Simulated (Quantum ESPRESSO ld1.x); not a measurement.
Results of a calculation; reference values are marked as such.
Species: Cf+. Configuration: [Rn] 5f10 7s1. Code: ld1.x of Quantum ESPRESSO 7.5. Model: Dirac Kohn-Sham, revPBE, spin-unpolarised, spherical densities, point nucleus; open shells fill j = l - 1/2 first.

Unscreened Slater integrals over Kohn-Sham orbitals (cm^-1). Large and small components are both included.

integral,value
"F0(7s1/2,7s1/2)",54932
"F0(7s1/2,5f7/2)",69441
"G3(7s1/2,5f7/2)",4336.1
"F0(7s1/2,5f5/2)",69681
"G3(7s1/2,5f5/2)",3954.6
"F0(7s1/2,6p3/2)",67134
"G1(7s1/2,6p3/2)",8592.5
"F0(7s1/2,6p1/2)",68426
"G1(7s1/2,6p1/2)",4339.2
"F0(5f7/2,5f7/2)",165270
"F2(5f7/2,5f7/2)",80084
"F4(5f7/2,5f7/2)",51729
"F6(5f7/2,5f7/2)",37793
"F0(5f7/2,5f5/2)",168350
"F2(5f7/2,5f5/2)",81764
"F4(5f7/2,5f5/2)",52880
"G2(5f7/2,5f5/2)",81637
"G4(5f7/2,5f5/2)",52815
"G6(5f7/2,5f5/2)",38614
"F0(5f7/2,6p3/2)",129100
"F2(5f7/2,6p3/2)",55404
"G2(5f7/2,6p3/2)",36479
"G4(5f7/2,6p3/2)",26618
"F0(5f7/2,6p1/2)",145470
"G4(5f7/2,6p1/2)",36586
"F0(5f5/2,5f5/2)",171560
"F2(5f5/2,5f5/2)",83609
"F4(5f5/2,5f5/2)",54160
"F0(5f5/2,6p3/2)",130480
"F2(5f5/2,6p3/2)",54985
"G2(5f5/2,6p3/2)",34875
"G4(5f5/2,6p3/2)",25658
"F0(5f5/2,6p1/2)",147430
"G2(5f5/2,6p1/2)",49957
"F0(6p3/2,6p3/2)",113970
"F2(6p3/2,6p3/2)",61990
"F0(6p3/2,6p1/2)",122890
"G2(6p3/2,6p1/2)",61504
"F0(6p1/2,6p1/2)",135270

Timing: the run behind this took 2.1 s on one thread (processor not recorded).
